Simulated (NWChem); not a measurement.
```json
[
 {"": "A", "SMILES": "O=CO[SiH2]O", "formula": "CH4O3Si", "geometry optimised at": "PBE0/def2-SVP"},
 {"": "B", "SMILES": "O1[SiH](OC1)O", "formula": "CH4O3Si", "geometry optimised at": "PBE0/def2-SVP"},
 {"": "C", "SMILES": "CNC[SiH3]", "formula": "C2H9NSi", "geometry optimised at": "PBE0/def2-SVP"},
 {"": "D", "SMILES": "C[SiH2]CN", "formula": "C2H9NSi", "geometry optimised at": "PBE0/def2-SVP"}
]
```

Rank by dipole moment, lowest first, as NWChem gives it at M06-2X/def2-TZVP. Flexible species stand in one conformer each, which need not be the lowest.

C (0.33 D), B (0.93 D), A (1.39 D), D (1.65 D)
